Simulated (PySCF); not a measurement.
From one molecule to another.

First species: C₆H₁₁OP.
Structure used (GFN2-xTB), in Å, numbered top down from 1:
```xyz
19
C6H11OP angstrom
C      2.723    1.103    0.838
C      1.443    1.086    1.162
C      0.326    1.204    0.185
P     -0.599   -0.401    0.219
C      0.594   -1.636   -0.423
O     -1.145   -0.739    1.538
C     -1.849   -0.228   -1.088
C     -3.124   -0.381   -0.776
H      3.499    0.991    1.576
H      3.050    1.242   -0.180
H      1.132    0.942    2.188
H      0.685    1.425   -0.820
H     -0.388    1.970    0.499
H      0.964   -1.375   -1.410
H      1.423   -1.691    0.281
H      0.092   -2.601   -0.454
H     -1.516    0.000   -2.090
H     -3.396   -0.609    0.243
H     -3.924   -0.293   -1.494
```

Second species: 1-chloro-2-methylpropene, C₄H₇Cl.
InChI=1S/C4H7Cl/c1-4(2)3-5/h3H,1-2H3

Levels: PBE0/pcSseg-1 for dipole moment, HOMO energy, LUMO energy and HOMO–LUMO gap; GFN2-xTB for rotational constant A and rotational constant C. Geometries: GFN2-xTB. Each structure is a single optimised conformer of the isolated species, non-relativistic unless stated; the electronic structure was computed with PySCF and density fitting.

The conformers computed, where there is a choice (atom-mapped SMILES and torsion angles):
- `[CH2:1]=[CH:2][CH2:3][P@@:4]([CH3:5])(=[O:6])[CH:7]=[CH2:8]`: C1–C2–C3–P4 115°, C2–C3–P4–C5 -65°, C3–P4–C7–C8 -123°

```csv
property,column X,column Y
dipole moment,3.64 D,2.07 D
HOMO energy,-7.27 eV,-6.92 eV
LUMO energy,-0.60 eV,0.30 eV
HOMO–LUMO gap,6.67 eV,7.22 eV
rotational constant A,3.264 GHz,8.572 GHz
rotational constant C,1.012 GHz,1.840 GHz
```

Task: Which column belongs to which species?

Result: Column X is the first species and column Y the second. The first has 19 atoms and 70 electrons, the second 12 and 48.

Task: How does each property change from the first species to the second?

Result: dipole moment -1.57 D; HOMO energy +0.35 eV; LUMO energy +0.90 eV; HOMO–LUMO gap +0.55 eV; rotational constant A +5.308 GHz; rotational constant C +0.828 GHz.

On the first: The dipole equals about 12.1 × 10⁻³⁰ C·m (1 D = 3.33564 × 10⁻³⁰ C·m). A dipole of 3.64 D is allowed in C1, and pure rotational transitions are dipole-allowed.

On the second: The dipole equals about 6.9 × 10⁻³⁰ C·m (1 D = 3.33564 × 10⁻³⁰ C·m). A dipole of 2.07 D is allowed in Cs, and pure rotational transitions are dipole-allowed.

Run times: of two timed runs behind this (PBE0/pcSseg-1 NMR shielding; inputs of 12 to 19 atoms), the shorter took 8.3 s of wall time and the longer 1.8 min, on one thread (processor not recorded).
